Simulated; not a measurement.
Spin states of [In(Et)2]+ (C[CH2][In+][CH2]C). Each multiplicity (1, 3) was relaxed separately from this start (or a copy with other small noise):

```xyz
15

In    -0.0062     0.0554     0.0338
C     -0.2888    -0.7378     2.3010
C      0.2384    -2.1780     2.4132
H     -1.3478    -0.6144     2.4760
H      0.3140     0.0192     2.8420
H      1.2761    -2.2524     2.1772
H     -0.3123    -2.8196     1.7763
H      0.0733    -2.4737     3.4530
C      0.2344     0.7696    -2.2872
C     -0.2058     2.1579    -2.4368
H     -0.3290    -0.0497    -2.8308
H      1.3349     0.5809    -2.4260
H      0.3619     2.8455    -1.8455
H     -1.2466     2.2584    -2.1611
H     -0.0964     2.4387    -3.4850
```

Charge 1. Energies are electronic, without zero-point terms. Only these multiplicities were tried. The multiplicity alone is fixed; the spatial state is the one that the search reached.

### Question
Which multiplicity is lowest with PBE/def2-TZVP with def2 ECPs (unrestricted), and by how much?

### Answer
Singlet < triplet. The singlet lies lowest; the triplet follows 35.8 kcal/mol above it.

| state | ΔE (kcal/mol) | <S²> | point group | bonding | Hessian |
|---|---|---|---|---|---|
| singlet | 0.0 | 0.00 | C2h | same bonds, linear | very flat minimum (lowest mode 9i cm⁻¹; its symmetry is not resolved) |
| triplet | 35.8 | 2.01 | C1 | same bonds, bent, 93° | minimum |

- singlet: distances In1–C2 2.152 Å, In1–C9 2.152 Å; angles at In1 180°.
- triplet: distances In1–C2 2.546 Å, In1–C9 2.542 Å; angles at In1 93°.

Spin–orbit coupling is left out, which matters for heavy atoms.
